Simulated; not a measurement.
Reactions of CH8FNSi2 (`CN([SiH3])[SiH2]F`).

Computed with an electronic-structure code on PBE0-D4/def2-TZVP structures; ΔE is electronic, products minus reactants. CCSD(T)/CBS adds triple-zeta CCSD(T) − MP2 to the extrapolated MP2 energy (def2 sets, frozen cores). This one scheme is used for every species. DFT in def2-TZVPP. Elements past krypton have def2 core potentials. For In outer-core shells are correlated without core-valence functions, which leaves a few kJ/mol of doubt a bond. Each species was taken in one conformer, which may not be the lowest.

| reaction | CCSD(T)/CBS(def2) (kJ/mol) |
| --- | --- |
| `CN([SiH3])[SiH2]F` + `BCB` → `BCB[SiH2]F` + `CN[SiH3]` | 102 |
| `CN([SiH3])[SiH2]F` + `NCS` → `[SiH3]NCS` + `CN[SiH2]F` | ? |
| `CN([SiH3])[SiH2]F` + `[OH][In]([OH])[F]` → `[OH][In]([F])[O][SiH3]` + `CN[SiH2]F` | ? |
| `CN([SiH3])[SiH2]F` + HCl → `CN([SiH3])[SiH2]Cl` + H–F | ? |
| `CN([SiH3])[SiH2]F` + `CB(O)F` → `COB(C)F` + `F[SiH2]N[SiH3]` | 19 |
| `CN([SiH3])[SiH2]F` + CH₄ → `C[SiH2]N(C)[SiH3]` + H–F | 156 |
| `CN([SiH3])[SiH2]F` + `SS` → `F[SiH2]SS` + `CN[SiH3]` | 18 |
| `CN([SiH3])[SiH2]F` + `N#CB(F)Cl` → `CN([SiH2]F)[SiH2]Cl` + `N#CBF` | -28 |
| `CN([SiH3])[SiH2]F` → `CN[SiH3]` + `F[SiH]` | 286 |
| `CN([SiH3])[SiH2]F` → `CN[SiH2]F` + `[SiH2]` | 287 |

Problem. Fill in the missing values. (Best estimate.)

Solution. The calculation gave: `CN([SiH3])[SiH2]F` + `NCS` → `[SiH3]NCS` + `CN[SiH2]F`: +1.7 kJ/mol; `CN([SiH3])[SiH2]F` + `[OH][In]([OH])[F]` → `[OH][In]([F])[O][SiH3]` + `CN[SiH2]F`: -49.4 kJ/mol; `CN([SiH3])[SiH2]F` + HCl → `CN([SiH3])[SiH2]Cl` + H–F: +39.7 kJ/mol.

Largest T1 diagnostic: 0.017, for `[OH][In]([OH])[F]`.

Wall-clock times of runs on species here (2 to 16 atoms): PBE0-D4/def2-TZVPP single point (24 runs), 0.15 to 7 s each on 2 to 4 threads, plus one NVIDIA H100 GPU for 2 of the runs; PBE0-D4/def2-TZVP vibrational analysis (22 runs), 0.9 s to 3.2 min each on 2 to 4 threads, plus one NVIDIA H100 GPU for 2 of the runs. They ran on various AMD EPYC, Arm Neoverse and Intel Xeon processors (where recorded). Some hosts and some GPUs were shared with other jobs. The program was a development build.
